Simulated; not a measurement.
Reaction (ligand exchange at the Al–N bond): `O=C=[N][AlH][Cl]` + NH₃ → `[NH2][AlH][Cl]` + `N=C=O`

Calculated with an electronic-structure code (gas phase, PBE0-D4/def2-TZVP geometries, no zero-point term in ΔE). CBS: MP2 limit from def2 TZ/QZ plus the TZ coupled-cluster correction, frozen cores. This one scheme is used for every species. DFT in def2-TZVPP. One conformer a species, not always the lowest.

```csv
species,BHLYP-D4 energy (Eh)
`O=C=[N][AlH][Cl]`,-871.45289
NH₃,-56.54789
`[NH2][AlH][Cl]`,-759.31751
`N=C=O`,-168.66286
```

(1) Work out ΔE.

(2) What do rigid-rotor, harmonic-oscillator terms from PBE0-D4/def2-TZVP frequencies (298.15 K, 1 bar) make of the CCSD(T)/CBS value? (Best estimate.)

Largest T1 diagnostic among the species: 0.018.

Results:

(1) ΔE = (-759.31751) + (-168.66286) − (-871.45289) − (-56.54789) = 0.02041 Eh = +0.56 eV. CCSD(T)/CBS gives +0.50 eV.

(2) The program gave: ΔZPE = -0.03 eV, ΔH = +0.44 eV, ΔS = -1 J/(mol·K), ΔG = +0.45 eV. Modes under 50 cm⁻¹ make the entropy rough.

From PBE to PBE0 (25 % exact exchange), in def2-TZVPP and without D4, ΔE moves by +0.06 eV. At CCSD(T), def2-SVP lies +0.05 eV from the extrapolated value and def2-TZVPP +0.01 eV.

Wall-clock times of runs on species here (4 to 6 atoms): CCSD(T)/def2-SVP single point (4 runs), 0.5 to 3.9 s each; PBE0-D4/def2-TZVP relaxation (4 runs), 2.4 to 74 s each. They ran on 2 threads of AMD EPYC 7R13 (where recorded). Some hosts were shared with other jobs. The program was a development build.
